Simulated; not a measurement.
Two structures of CH4BClO, singlet, reached by relaxing down either side of one saddle point (PBE0-D4/def2-TZVP). Energies are electronic, without zero-point energy. Basis: def2-TZVPP and def2-QZVPP; cores frozen in the correlated methods. Extrapolation: Hartree–Fock as exp(−7.88 √X), correlation as X^−2.97. First:

```csv
atom,x (Å),y (Å),z (Å)
B1,0.3119,-1.2218,-0.1911
Cl2,1.2868,-2.6110,0.2579
O3,0.4842,-0.0843,0.4838
C4,-0.2621,1.0809,0.1840
H5,-0.9598,0.9080,-0.6393
H6,-0.4757,-1.3304,-1.0839
H7,-0.8161,1.3794,1.0752
H8,0.4308,1.8791,-0.0865
```

Second:

B1  (-0.663, -0.674, 0.624)
Cl2  (1.671, -0.648, -2.243)
O3  (-1.115, 0.256, 1.449)
C4  (-0.160, 0.749, 0.411)
H5  (0.911, -0.382, -1.233)
H6  (-0.791, -1.835, 0.448)
H7  (-0.626, 1.430, -0.295)
H8  (0.773, 1.105, 0.839)
(Å)

Question: Which bonds change from the first to the second?

Answer: CH₄BClO ([CH3][O][BH][Cl]) → CH₃BO ([BH]1[CH2][O]1) + HCl; bonds formed: B1–C4, Cl2–H5; bonds broken: B1–Cl2, C4–H5.

Question: Give the saddle point's structure and its height above each. (Judge from chemistry; the value comes from the calculation.)

Answer: The calculation gives: 3.335 eV above the first and 0.794 eV above the second (CCSD(T) at an estimated basis limit (MP2 extrapolated from triple and quadruple zeta, plus CCSD(T) − MP2 in triple zeta)).
```
8
angstrom
B -0.3072 -0.7546 0.1956
Cl 1.4816 -1.1450 -1.1194
O -0.0331 -0.1138 1.3476
C -0.1997 0.8322 0.2546
H 0.5348 -0.0377 -0.9112
H -1.0287 -1.6196 -0.1565
H -1.1330 1.3893 0.2805
H 0.6853 1.4492 0.1089
```

The T1 diagnostic stays at or below 0.015.

Labels in which every atom is bracketed show which atoms are joined, not bond orders.

For scale, one of the runs: CCSD(T)/def2-TZVPP, 191 basis functions, launched by `dft run in.yaml --threads 2 --pin off --events-out ev --progress --plain --max-ram 4352MiB`. Time: 68 s of wall clock on 2 CPU threads of an Arm Neoverse V1; the host was shared. Peak host memory: 2.1 GiB.
